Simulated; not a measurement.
Reaction (redistribution): `C[SiH](F)Br` + `NC(O)=[Se]` → `C[SiH](N)Br` + `OC(F)=[Se]`

Isolated molecules relaxed with PBE0-D4/def2-TZVP; ΔE leaves out vibrations. CCSD(T)/CBS adds triple-zeta CCSD(T) − MP2 to the extrapolated MP2 energy (def2 sets, frozen cores). DFT in def2-TZVPP. For Br, Se outer-core shells are correlated without core-valence functions, which leaves a few kJ/mol of doubt a bond. Scalar relativity is left out up to krypton. One conformer a species, not always the lowest.

`C[SiH](F)Br`:

Cartesian coordinates in Å:
```
C -0.673 -0.709 0.295
Si 0.435 0.677 -0.207
F 0.978 1.422 1.094
Br 2.185 -0.101 -1.315
H -1.522 -0.324 0.866
H -1.053 -1.229 -0.587
H -0.133 -1.429 0.914
H -0.217 1.693 -1.059
```

`NC(O)=[Se]`:

Cartesian coordinates in Å:
```
N -0.773 -0.685 -0.203
C 0.091 0.296 0.038
O 1.318 -0.170 0.257
Se -0.308 2.056 0.073
H -1.732 -0.454 -0.382
H -0.472 -1.645 -0.205
H 1.876 0.603 0.422
```

`C[SiH](N)Br`:

Z-matrix (Å, degrees):
```
C
Si 1 1.854
H 1 1.093 2 110.6
H 1 1.093 2 110.2 3 -120.2
H 1 1.091 2 110.5 3 119.4
N 2 1.706 1 110.1 3 60.0
Br 2 2.254 1 106.8 3 -64.0
H 2 1.480 1 114.1 3 -179.0
H 6 1.008 2 119.4 1 169.7
H 6 1.008 2 119.7 1 -48.5
```

`OC(F)=[Se]`:

Z-matrix (Å, degrees):
```
C
O 1 1.311
Se 1 1.768 2 127.8
F 1 1.306 2 108.3 3 180.0
H 2 0.968 1 107.3 3 -0.0
```

```json
{"level": "PBE-D4", "ΔE (eV)": "1.48"}
{"level": "PBE", "ΔE (eV)": "1.49"}
{"level": "BLYP", "ΔE (eV)": "1.53"}
{"level": "HF/def2-SVP", "ΔE (eV)": "1.72"}
{"level": "CCSD(T)/def2-SVP", "ΔE (eV)": "1.51"}
{"level": "SCS-MP2/def2-TZVPP", "ΔE (eV)": "1.60"}
{"level": "CCSD/def2-TZVPP", "ΔE (eV)": "1.61"}
{"level": "CCSD(T)/def2-TZVPP", "ΔE (eV)": "1.56"}
```

(1) What does CCSD(T)/CBS give? (Best estimate.)

Largest T1 diagnostic among the species: 0.016.

Answers

(1) The program gave: +1.60 eV. The listed levels differ from it by -0.12, -0.11, -0.07, 0.12, -0.09, 0.00, 0.01, -0.04 eV.

Leaving LDA and LC-ωPBE aside and taking each functional with its dispersion term where it has one, the values, not all of them listed here, spread over 0.21 eV, from revPBE-D4 to BHLYP-D4. LDA lies +0.04 eV from PBE without D4. From PBE to PBE0 (25 % exact exchange), in def2-TZVPP and without D4, ΔE moves by +0.08 eV. In def2-TZVPP, CCSD(T) changes the Hartree–Fock value by −0.21 eV (the triples alone add −0.05 eV) and MP2 changes it by −0.17 eV.

CCSD(T)/CBS has its own doubt, a few kJ/mol and more with outer-core shells, so smaller differences from it don't rank the levels.

Wall times of runs on species here (5 to 10 atoms): revPBE-D4/def2-TZVPP single point (4 runs), 1.6 to 2.1 s each; LC-wPBE/def2-TZVPP single point (3 runs), 2.4 to 2.8 s each; PBE0-D4/def2-TZVPP single point (4 runs), 2.4 to 3.1 s each; CCSD(T)/def2-SVP single point (4 runs), 3.6 to 6 s each; PBE0-D4/def2-TZVP relaxation (4 runs), 20 to 27 s each; PBE0-D4/def2-TZVP vibrational analysis (4 runs), 70 s to 1.8 min each. They ran on 2 to 4 threads of various Arm Neoverse and Intel Xeon processors. The hosts were shared, and the program was a development build.
